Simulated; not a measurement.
Results of a calculation; reference values are marked as such.
Task: Coherent X-ray form factor from a spherical all-electron density. Level of theory: scalar-relativistic Kohn-Sham, PBE, spin-polarised, spherical densities, finite nucleus; Fermi nuclear charge, rms radius of each element as measured or else 0.836 A^(1/3) + 0.57 fm (a radial shooting solver on a logarithmic mesh with Libxc functionals).

| sin(theta)/lambda (1/angstrom) | f0 (electrons) |
|---|---|
| 0.05 | 95.117 |
| 0.1 | 92.614 |
| 0.15 | 88.876 |
| 0.2 | 84.398 |
| 0.25 | 79.647 |
| 0.3 | 74.972 |
| 0.4 | 66.579 |
| 0.5 | 59.702 |
| 0.6 | 54.067 |
| 0.8 | 45.285 |
| 1 | 38.719 |
| 1.25 | 32.460 |
| 1.5 | 27.438 |
| 2 | 19.891 |

The species is in the configuration that NIST lists as its ground one. Which atom or ion scatters so?

Result: The einsteinium ion Es3+, [Rn] 5f10. Extrapolating in s^2 from the first two rows gives f0(0) = 96.0, near the electron count 96; among species with that count, the fall with angle is slower the higher Z, and the table is that of Z = 99; from so few rows the species is fixed only to a neighbour or two.

The run behind this took 0.48 s of wall time on one thread (processor not recorded).
